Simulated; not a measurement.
Results of a calculation; reference values are marked as such.
Rn, configuration [Rn]. Level of theory: non-relativistic Kohn-Sham, r2SCAN, spin-polarised, spherical densities, point nucleus; meta-GGA in the generalised Kohn-Sham scheme; relativity is left out, which matters for an element this heavy (a radial shooting solver on a logarithmic mesh with Libxc functionals).

X-ray form factor f0, the Fourier transform of the density (f0(0) = 86):

| sin(theta)/lambda (1/angstrom) | f0 (electrons) |
|---|---|
| 0.05 | 84.579 |
| 0.1 | 80.940 |
| 0.15 | 76.355 |
| 0.2 | 71.801 |
| 0.25 | 67.654 |
| 0.3 | 63.908 |
| 0.4 | 57.203 |
| 0.5 | 51.231 |
| 0.6 | 46.025 |
| 0.8 | 37.890 |
| 1 | 31.783 |
| 1.25 | 25.611 |
| 1.5 | 20.833 |
| 2 | 15.291 |

Timing: the run behind this took 0.28 s of wall time on one thread (processor not recorded).
